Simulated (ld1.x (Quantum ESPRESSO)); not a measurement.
Debugging a pseudopotential input (palladium, ld1.x (Quantum ESPRESSO) 7.5)

Command:

```bash
ld1.x < Pd.in > Pd.out
```

Input:

```
&input
   title='Pd', zed=46., rel=1, dft='PZ', iswitch=3,
   config='[Kr] 4d10 5s0 5p0',
   nld=3, rlderiv=3.50, eminld=-2.0, emaxld=5.0, deld=0.02
 /
 &inputp
   pseudotype=3, lpaw=.true., tm=.true., lloc=-1, rcloc=3.00,
   nlcc=.true.,
   which_augfun='BESSEL', rmatch_augfun=1.25,
   file_pseudopw='Pd.UPF', file_wfcaegen='ae.wfc', file_wfcncgen='nc.wfc', file_beta='beta', file_chi='chi', file_wfcusgen='us.wfc'
 /
6
5S  1  0   0.00   0.00  1.40  1.85  0.0
5S  1  0   0.00   0.60  1.40  1.85  0.0
5P  2  1   0.00   0.00  2.55  3.20  0.0
5P  2  1   0.00   2.20  2.55  3.20  0.0
4D  3  2  10.00   0.00  8.00  8.00  0.0
4D  3  2   0.00   1.50  1.65  2.05  0.0
 &test
   configts(1)='4d10 5s0 5p0'
 /
```

Output (end):

```
     Encl =  -24372.667234 Ry,  -12186.333617 Ha, -331607.030971 eV
     Eh   =    4113.580269 Ry,    2056.790135 Ha,   55968.110778 eV
     Exc  =    -278.190860 Ry,    -139.095430 Ha,   -3784.979469 eV

     normalization and overlap integrals

     s(1S/1S) =  1.000000  <r> =   0.0319  <r2> =    0.0014  r(max) =   0.0207
     s(2S/2S) =  1.000000  <r> =   0.1385  <r2> =    0.0226  r(max) =   0.1175
     s(2P/2P) =  1.000000  <r> =   0.1207  <r2> =    0.0178  r(max) =   0.0938
     s(3S/3S) =  1.000000  <r> =   0.3800  <r2> =    0.1652  r(max) =   0.3443
     s(3P/3P) =  1.000000  <r> =   0.3792  <r2> =    0.1671  r(max) =   0.3358
     s(4S/4S) =  1.000000  <r> =   0.9458  <r2> =    1.0156  r(max) =   0.8469
     s(4P/4P) =  1.000000  <r> =   1.0435  <r2> =    1.2525  r(max) =   0.9129
     s(3D/3D) =  1.000000  <r> =   0.3579  <r2> =    0.1529  r(max) =   0.2819
     s(4D/4D) =  1.000000  <r> =   1.5916  <r2> =    3.2511  r(max) =   1.1012
     s(5S/5S) =  1.000000  <r> =   3.3534  <r2> =   13.1390  r(max) =   2.6415
     s(5P/5P) =  1.000000  <r> =   5.9576  <r2> =   44.9683  r(max) =   4.0913

     ------------------------ End of All-electron run ------------------------

     --------------------- Generating PAW atomic setup --------------------

      Generating local potential from pseudized AE potential:
      Matching radius rcloc =   3.0000

      Local pseudo, rcloc= 2.993 Estimated cut-off energy=     2.76 Ry

      Computing core charge for nlcc:

       r > 0.86 : true rho core
       r < 0.86 : rho core = a sin(br)/r    a=  16.07  b=   2.53

      Integrated core pseudo-charge :  10.54
      Wfc-us  5S rcutus= 1.861  Estimated cut-off energy=    33.84 Ry
      Wfc-us  5S rcutus= 1.861  Estimated cut-off energy=    34.65 Ry
      Wfc-us  5P rcutus= 3.226  Estimated cut-off energy=     6.98 Ry
      Wfc-us  5P rcutus= 3.226  Estimated cut-off energy=    13.64 Ry
      Wfc-us  4D rcutus= 2.057  Estimated cut-off energy=    48.84 Ry

 %%%%%%%%%%%%%%%%%%%%%%%%%%%%%%%%%%%%%%%%%%%%%%%%%%%%%%%%%%%%%%%%%%%%%%%%%%%%%%
     Error in routine compute_chi (1):
     phi_in too large before r_c
 %%%%%%%%%%%%%%%%%%%%%%%%%%%%%%%%%%%%%%%%%%%%%%%%%%%%%%%%%%%%%%%%%%%%%%%%%%%%%%

     stopping ...
```

Problem. This input was made by a single change from one that runs to its end. What was changed?

Solution. The change: radius of 4D set to 8.00 bohr. The program stops during the generation: "compute_chi: phi_in too large before r_c".

Timing: of two timed runs behind this (1 unconverged or failed), the shorter lasted 0.71 s of wall time and the longer 5.7 s, on one thread (processor not recorded).
